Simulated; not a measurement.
Computed with an electronic-structure code on PBE0-D4/def2-TZVP structures; ΔE is electronic, products minus reactants. CCSD(T)/CBS is the MP2 limit (def2-TZVPP, def2-QZVPP) plus CCSD(T) − MP2 in def2-TZVPP, frozen cores. DFT in def2-TZVPP. One conformer a species, not always the lowest.

`O=C[SiH](Cl)O[SiH3]` + `OB(O)O[SiH3]` → `[SiH3]O[SiH](Cl)O[SiH3]` + `O=CB(O)O`  (redistribution)

(1) Is it downhill or uphill in electronic energy at CCSD(T)/CBS, and by how much? (Best estimate.)

(2) What do these levels give: PBE-D4, r2SCAN-D4, PBE0-D4, B2PLYP, PBE, r2SCAN, CCSD/def2-TZVPP, HF/def2-QZVPP, MP2/def2-QZVPP, HF/CBS(def2), MP2/CBS(def2), CCSD/CBS(def2)? (An estimate is asked.)

Largest T1 diagnostic among the species: 0.015.

## Answers

(1) The program gave: Downhill: ΔE = -31.5 kJ/mol.

(2) The calculation gave: PBE-D4 -24.6, r2SCAN-D4 -27.1, PBE0-D4 -26.8, B2PLYP -30.4, PBE -23.5, r2SCAN -26.6, CCSD/def2-TZVPP -30.7, HF/def2-QZVPP -33.0, MP2/def2-QZVPP -33.5, HF/CBS(def2) -33.2, MP2/CBS(def2) -33.6, CCSD/CBS(def2) -32.1 kJ/mol.

Wall times of runs on species here: PBE0-D4/def2-TZVP vibrational analysis (3 runs), 63 s to 3.4 min each. They ran on 2 to 4 threads of various AMD EPYC, Arm Neoverse and Intel Xeon processors. Shared hosts; development build.
